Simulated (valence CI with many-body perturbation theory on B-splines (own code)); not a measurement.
**E1 line list for Ts LXXXVII**

Method: relativistic CI+MBPT: three valence electrons over a frozen Dirac-Fock core [Ar] 3d10, radial functions for each j: 11 s, 11 p, 9 d, 7 f, 5 g, 2 h, 1 i, with the one-electron correlation potential Σ1, the two-electron term Σ2, the three-electron term Σ3, Breit, model QED; selected CI, second order for the rest (own B-spline code, finite nucleus).

No measured spectrum was set against this ion. As an estimate, large intervals hold to a few tenths of a per cent, small ones and those within an open d or f shell to about a per cent. The list stops below the first excitations out of the core. The start configuration was taken from a lighter ion of the sequence.

Lines 151 to 200 of 275 in falling wavelength, among levels below 27899 × 10³ cm⁻¹, chosen from the strongest by gf and those to the six lowest levels. Wavelengths and rates use the calculated energies. Electric multipoles are in the length gauge, E1 and E2 with the static RPA response of the core. Weak lines are less certain than strong ones. Lines between different terms over intervals too small for the method are left out, as are lines whose strength nearly cancels. The highest levels of a list are the least certain.

Levels are named by their leading jj configuration (3d3/2^4 stands for four electrons in 3d with j = 3/2), which in mixed levels can hold well under half, so a name can repeat and another be missing. Letters in brackets count levels of one name in rising energy.

| λ vac (nm) | Upper | Lower | A (s⁻¹) | S (a.u.) |
| --- | --- | --- | --- | --- |
| 0.8529 | (4s 4p1/2 4p3/2) J=3/2 [a] | (4s^2 4p1/2) J=1/2 | 8.64e+11 | 1.06e-03 |
| 0.8527 | (4s 4p3/2 4d3/2) J=3/2 [a] | (4s^2 4d3/2) J=3/2 | 1.86e+12 | 2.28e-03 |
| 0.8519 | (4p1/2 4p3/2 4d3/2) J=3/2 [a] | (4s 4p1/2 4d3/2) J=1/2 | 1.18e+12 | 1.44e-03 |
| 0.8518 | (4s 4p3/2 4d3/2) J=5/2 [a] | (4s^2 4d3/2) J=3/2 | 1.01e+12 | 1.86e-03 |
| 0.8506 | (4s 4p3/2 4d5/2) J=5/2 [a] | (4s^2 4d5/2) J=5/2 | 9.51e+12 | 1.73e-02 |
| 0.8477 | (4s 4p3/2^2) J=5/2 | (4s^2 4p3/2) J=3/2 | 1.48e+13 | 2.66e-02 |
| 0.8455 | (4s 4p3/2 4d5/2) J=7/2 [a] | (4s^2 4d5/2) J=5/2 | 5.43e+12 | 1.30e-02 |
| 0.8442 | (4p1/2 4p3/2^2) J=3/2 | (4s 4p1/2 4p3/2) J=1/2 | 3.10e+13 | 3.68e-02 |
| 0.8437 | (4s 4p3/2 4d5/2) J=3/2 [a] | (4s^2 4d5/2) J=5/2 | 6.33e+12 | 7.50e-03 |
| 0.8424 | (4p1/2 4p3/2^2) J=3/2 | (4s 4p1/2 4p3/2) J=3/2 [b] | 4.20e+12 | 4.96e-03 |
| 0.8409 | (4p1/2 4p3/2^2) J=5/2 | (4s 4p1/2 4p3/2) J=3/2 [b] | 3.10e+13 | 5.46e-02 |
| 0.8404 | (4p1/2 4p3/2 4d3/2) J=5/2 [a] | (4s 4p1/2 4d3/2) J=5/2 | 1.44e+13 | 2.53e-02 |
| 0.8377 | (4p1/2 4p3/2 4d3/2) J=3/2 [a] | (4s 4p1/2 4d3/2) J=5/2 | 8.98e+12 | 1.04e-02 |
| 0.8376 | (4s 4p3/2 4d5/2) J=7/2 [b] | (4s^2 4d5/2) J=5/2 | 5.21e+13 | 1.21e-01 |
| 0.8362 | (4p1/2 4p3/2 4d3/2) J=3/2 [b] | (4s 4p1/2 4d3/2) J=3/2 [b] | 1.06e+13 | 1.22e-02 |
| 0.8354 | (4p1/2 4p3/2 4d3/2) J=5/2 [b] | (4s 4p1/2 4d3/2) J=3/2 [b] | 4.21e+13 | 7.27e-02 |
| 0.8347 | (4s 4p3/2 4d3/2) J=3/2 [b] | (4s^2 4d3/2) J=3/2 | 4.17e+13 | 4.78e-02 |
| 0.8343 | (4p1/2 4p3/2 4d3/2) J=1/2 [b] | (4s 4p1/2 4d3/2) J=3/2 [b] | 3.91e+12 | 2.24e-03 |
| 0.8339 | (4p1/2 4p3/2^2) J=1/2 | (4s 4p1/2 4p3/2) J=1/2 | 1.59e+13 | 9.09e-03 |
| 0.8334 | (4p1/2 4p3/2 4d3/2) J=7/2 | (4s 4p1/2 4d3/2) J=5/2 | 4.28e+13 | 9.77e-02 |
| 0.8333 | (4p1/2 4p3/2 4d3/2) J=3/2 [b] | (4s 4p1/2 4d3/2) J=1/2 | 1.50e+13 | 1.72e-02 |
| 0.8321 | (4p1/2 4p3/2^2) J=1/2 | (4s 4p1/2 4p3/2) J=3/2 [b] | 4.76e+13 | 2.71e-02 |
| 0.8316 | (4p1/2^2 4p3/2) J=3/2 | (4s 4p1/2^2) J=1/2 | 2.49e+13 | 2.83e-02 |
| 0.8315 | (4s 4p3/2 4d3/2) J=5/2 [b] | (4s^2 4d3/2) J=3/2 | 8.00e+13 | 1.36e-01 |
| 0.8314 | (4s 4p1/2 4p3/2) J=3/2 [b] | (4s^2 4p1/2) J=1/2 | 3.66e+13 | 4.15e-02 |
| 0.8314 | (4p1/2 4p3/2 4d3/2) J=1/2 [b] | (4s 4p1/2 4d3/2) J=1/2 | 2.57e+13 | 1.46e-02 |
| 0.8310 | (4p1/2 4p3/2^2) J=3/2 | (4s 4p1/2 4p3/2) J=5/2 | 5.30e+12 | 6.01e-03 |
| 0.8305 | (4p1/2 4p3/2 4d3/2) J=5/2 [a] | (4s 4p1/2 4d3/2) J=3/2 [a] | 1.72e+13 | 2.92e-02 |
| 0.8300 | (4s 4p3/2^2) J=1/2 | (4s^2 4p3/2) J=3/2 | 4.30e+13 | 2.43e-02 |
| 0.8297 | (4s 4p1/2 4p3/2) J=1/2 | (4s^2 4p1/2) J=1/2 | 6.00e+13 | 3.38e-02 |
| 0.8295 | (4p1/2 4p3/2^2) J=5/2 | (4s 4p1/2 4p3/2) J=5/2 | 2.65e+13 | 4.48e-02 |
| 0.8294 | (4s 4p3/2 4d3/2) J=1/2 [b] | (4s^2 4d3/2) J=3/2 | 6.54e+13 | 3.68e-02 |
| 0.8286 | (4s 4p3/2 4d5/2) J=3/2 [b] | (4s^2 4d5/2) J=5/2 | 5.28e+13 | 5.94e-02 |
| 0.8280 | (4p1/2 4p3/2 4d3/2) J=3/2 [a] | (4s 4p1/2 4d3/2) J=3/2 [a] | 2.93e+13 | 3.29e-02 |
| 0.8276 | (4p1/2 4p3/2 4d3/2) J=1/2 [a] | (4s 4p1/2 4d3/2) J=3/2 [a] | 4.33e+13 | 2.42e-02 |
| 0.8274 | (4s 4p3/2^2) J=3/2 | (4s^2 4p3/2) J=3/2 | 8.89e+13 | 9.95e-02 |
| 0.8257 | (4s 4p3/2 4d5/2) J=5/2 [b] | (4s^2 4d5/2) J=5/2 | 4.96e+13 | 8.26e-02 |
| 0.8215 | (4p1/2 4p3/2^2) J=3/2 | (4s 4p1/2 4p3/2) J=3/2 [a] | 4.04e+13 | 4.42e-02 |
| 0.8200 | (4p1/2 4p3/2^2) J=5/2 | (4s 4p1/2 4p3/2) J=3/2 [a] | 1.56e+11 | 2.54e-04 |
| 0.8189 | (4p1/2 4p3/2 4d3/2) J=5/2 [b] | (4s 4p1/2 4d3/2) J=5/2 | 2.32e+12 | 3.77e-03 |
| 0.8117 | (4p1/2 4p3/2^2) J=1/2 | (4s 4p1/2 4p3/2) J=3/2 [a] | 3.13e+12 | 1.65e-03 |
| 0.8096 | (4p1/2 4p3/2 4d3/2) J=5/2 [b] | (4s 4p1/2 4d3/2) J=3/2 [a] | 4.43e+12 | 6.96e-03 |
| 0.8025 | (4s 4p1/2 4d3/2) J=3/2 [a] | (4s 4p1/2^2) J=1/2 | 2.32e+12 | 2.37e-03 |
| 0.8016 | (4p1/2 4p3/2 4d3/2) J=5/2 [a] | (4p1/2^2 4p3/2) J=3/2 | 1.01e+12 | 1.55e-03 |
| 0.7999 | (4s 4p3/2 4d3/2) J=3/2 [a] | (4s 4p1/2 4p3/2) J=1/2 | 1.02e+12 | 1.03e-03 |
| 0.7992 | (4p1/2 4p3/2 4d3/2) J=3/2 [a] | (4p1/2^2 4p3/2) J=3/2 | 4.23e+12 | 4.26e-03 |
| 0.7983 | (4s 4p3/2 4d3/2) J=3/2 [a] | (4s 4p1/2 4p3/2) J=3/2 [b] | 1.33e+11 | 1.33e-04 |
| 0.7979 | (4s 4p3/2 4d3/2) J=1/2 [a] | (4s 4p1/2 4p3/2) J=3/2 [b] | 2.85e+12 | 1.43e-03 |
| 0.7976 | (4s 4p3/2 4d3/2) J=5/2 [a] | (4s 4p1/2 4p3/2) J=3/2 [b] | 2.00e+12 | 3.00e-03 |
| 0.7961 | (4s 4d3/2^2) J=3/2 | (4s 4p1/2 4d3/2) J=3/2 [b] | 2.77e+12 | 2.76e-03 |

Time and hardware: the run behind this took 78 s of wall time on one thread of Intel Xeon 6975P-C (Granite Rapids). The host was shared with other jobs.
